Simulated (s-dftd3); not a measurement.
HO₃S, charge -1, singlet, at a GFN2-xTB geometry (a state made from the parent by changing its charge); D3(op) for pbe0 run with s-dftd3.

Input for s-dftd3:
```
$ s-dftd3 mol.xyz --op pbe0 --json dftd3.json --noedisp --grad

# file mol.xyz
5

O     -0.30337657     1.37094129     0.14916757
S     -0.22682072    -0.02602722    -0.35122204
O     -0.98528832    -0.96344190     0.49967529
O      1.51716200    -0.40113072    -0.00777511
H      1.80115449     0.36548603     0.49101065
```

Problem. Predict the main parts of the log of this s-dftd3 run.

Solution. 
```
-----------------------------------
 s i m p l e   D F T - D 3  v1.4.0
-----------------------------------

Optimized power damping: pbe0-D3(op)
--------------------
   s6        0.8829
   s8        0.0000
   s9        0.0000
   a1        0.1500
   a1        4.7500
  alp       14.0000
 beta        6.0000
--------------------

Dispersion energy:      -8.6448744328609E-04 Eh

Gradient norm:           5.6609720781673E-04 Eh/a0
--------------------------------------------------
     #    Z           dE/dx      dE/dy      dE/dz
--------------------------------------------------
     1    8 O     1.159E-04 -2.886E-04  1.102E-05
     2   16 S     2.184E-04  2.215E-05  1.140E-04
     3    8 O     1.150E-04  1.609E-04 -6.222E-05
     4    8 O    -2.770E-04  8.286E-05  1.186E-05
     5    1 H    -1.722E-04  2.267E-05 -7.464E-05
--------------------------------------------------

Virial:
--------------------------------------------------
      component           x          y          z
--------------------------------------------------
          x      -1.755E-03  1.711E-04 -1.594E-04
          y       1.711E-04 -1.089E-03  7.569E-05
          z      -1.594E-04  7.569E-05 -2.007E-04
--------------------------------------------------

[Info] JSON dump of results written to 'dftd3.json'
```
